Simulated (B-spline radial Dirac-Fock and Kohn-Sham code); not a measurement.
## Bh⁵⁺: photoemission with 341 eV photons

System: bohrium as Bh⁵⁺ in the configuration 1s2 2s2 2p6 3s2 3p6 3d10 4s2 4p6 4d10 4f14 5s2 5p6 5d10 5f14 6s2 6p6 6d2 (predicted ground configuration).

Input of the calculation (task.json; shells as n, l, electrons):

```json
{"items": [{
  "Z": 107,
  "q": 5,
  "cfg": [[1, 0, 2], [2, 0, 2], [2, 1, 6], [3, 0, 2], [3, 1, 6], [3, 2, 10], [4, 0, 2], [4, 1, 6], [4, 2, 10], [4, 3, 14], [5, 0, 2], [5, 1, 6], [5, 2, 10], [5, 3, 14], [6, 0, 2], [6, 1, 6], [6, 2, 2]],
  "A": 270,
  "rrms": 5.9733,
  "do": ["binding", "quiet", "photo"],
  "hv": [26.0, 37.8, 46.6, 52.6, 104.0, 119.0, 209.0, 258.0, 308.0, 341.0, 369.0, 397.0, 612.0, 1430.0, 1640.0, 2750.0, 7930.0, 8370.0, 9920.0, 12500.0, 35600.0, 37100.0, 39600.0, 57100.0]
}]}
```

Launch: `python xray_run.py task.json out`

These are calculated numbers from a radial finite-basis atomic code; the model is the independent-particle Dirac-Slater model, thresholds from Dirac-Fock. The asymmetry parameter β is from the dipole term alone. Kinetic energies are from the vacuum level. Open shells are spread statistically over j, without multiplet splitting.

The last column is dσ/dΩ = σ/(4π) · [1 + β P₂(cos θ)] at θ = 0° from the polarisation vector of linearly polarised light.

| subshell | electrons | binding (eV) | kinetic (eV) | σ (kb) | β | dσ/dΩ (kb/sr) |
| --- | --- | --- | --- | --- | --- | --- |
| O4 (5d3/2) | 4 | 297.0 | 43.97 | 149 | 0.77 | 21.0 |
| O5 (5d5/2) | 6 | 274.6 | 66.36 | 192 | -0.06 | 14.4 |
| O6 (5f5/2) | 6 | 102.5 | 238.5 | 78.3 | -0.99 | ≈ 0 |
| O7 (5f7/2) | 8 | 98.48 | 242.5 | 129 | -0.94 | 0.649 |
| P1 (6s) | 2 | 165.9 | 175.1 | 27.2 | -0.43 | 1.24 |
| P2 (6p1/2) | 2 | 129.9 | 211.1 | 38.1 | 0.87 | 5.66 |
| P3 (6p3/2) | 4 | 99.56 | 241.4 | 65.9 | -0.31 | 3.61 |
| P4 (6d3/2) | 0.8 | 60.67 | 280.3 | 3.68 | -0.71 | 0.0849 |
| P5 (6d5/2) | 1.2 | 58.52 | 282.5 | 7.00 | -0.43 | 0.315 |

Branching ratios of the spin-orbit partners (statistical value in brackets): 5d 1.29 (1.50), 5f 1.65 (1.33), 6p 1.73 (2.00), 6d 1.90 (1.50).

Run: 4.0 s of CPU time on 1 thread of Intel(R) Xeon(R) 6975P-C (shared host), peak memory 0.48 GiB.
